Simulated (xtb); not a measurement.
Cl$_{3}$Dy (SMILES [Cl][Dy]([Cl])[Cl]), sextet, at a GFN2-xTB geometry (such geometries of metal compounds can be far from the true shape) (GFN-xTB holds the 4f electrons in the core, so unpaired electrons go into valence orbitals and the state isn't the physical one); xtb 6.7.1 with GFN2-xTB.

Starting point, a job that works:

Here is a job for xtb.
```
$ xtb mol.xyz --gfn 2 --chrg 0 --uhf 5 --json

# file mol.xyz
4

Dy     0.21005929     0.15835958    -0.35201752
Cl     2.37204470    -0.86329879     0.18256527
Cl    -1.03914696    -0.65981184     1.54762737
Cl    -2.14842202     0.90830285    -0.36353639
```

It converges to -14.63512 Eh.

Edit:
```diff
-$ xtb mol.xyz --gfn 2 --chrg 0 --uhf 5 --json
+$ xtb mol.xyz --gfn 2 --uhf 5 --json
+# file .CHRG
+1
+
```

What does the program do after this edit?

A .CHRG file left from another job sets the charge, as no --chrg was typed. The run ends without an error, but with the wrong result: -14.06963 Eh against -14.63512 Eh for the correct input (354.8 kcal/mol). Signs: gap 0.11 eV in place of 0.08 eV; gradient norm 0.007 Eh/bohr in place of 0.000 Eh/bohr.

Edit:
```diff
-$ xtb mol.xyz --gfn 2 --chrg 0 --uhf 5 --json
+$ xtb mol.xyz --gfn 3 --chrg 0 --uhf 5 --json
```

Predict the outcome of the edited job.

--gfn 3 names no method. The program accepts it and gives the same energy as the correct input, -14.63512 Eh, so here the slip does no harm.

Edit:
```diff
-Dy     0.21005929     0.15835958    -0.35201752
+Dy    0.21005929    0.15835958
```

What does the program do after this edit?

The z coordinate of atom 1 was lost. The program stops before any SCF cycle: `-1- Error: Could not parse coordinates from xyz file`.

Edit:
```diff
 4
-
```

What does the program do after this edit?

The XYZ file lacks its comment line. The program stops before any SCF cycle: `-1- Error: Atom number missmatch in xyz file`.
